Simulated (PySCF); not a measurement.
Intended: silane (H$_{4}$Si), singlet, at a GFN2-xTB geometry, CCSD/pcseg-1 in PySCF.

The PySCF input:
```python
from pyscf import gto, scf, cc

mol = gto.M(
    atom='''
Si   -0.000000    0.000000   -0.000000
H     0.856871    0.832074    0.840902
H    -0.856856   -0.827130    0.845780
H    -0.829613    0.854388   -0.845845
H     0.829598   -0.859332   -0.840837
''',
    basis='pcseg-1',
    charge=0,
    spin=0,
    verbose=3,
)

mf = scf.RHF(mol)
mf.max_cycle = 3
mf.kernel()

mycc = cc.CCSD(mf)
mycc.kernel()
print('E(CCSD) = %.10f' % mycc.e_tot)
```

Output, abridged:

```
SCF not converged.
SCF energy = -291.222876274897
E(CCSD) = -291.3638876242857  E_corr = -0.1410113493889045
E(CCSD) = -291.3638876243
```

**Question.** Find the mistake and give the fix.

**Answer.** max_cycle is too small for the SCF. The run doesn't converge: `SCF not converged.`. Mend: leave the default of 50.
```diff
 mf = scf.RHF(mol)
-mf.max_cycle = 3
 mf.kernel()
```
The mended run converges to -291.36390 Eh.
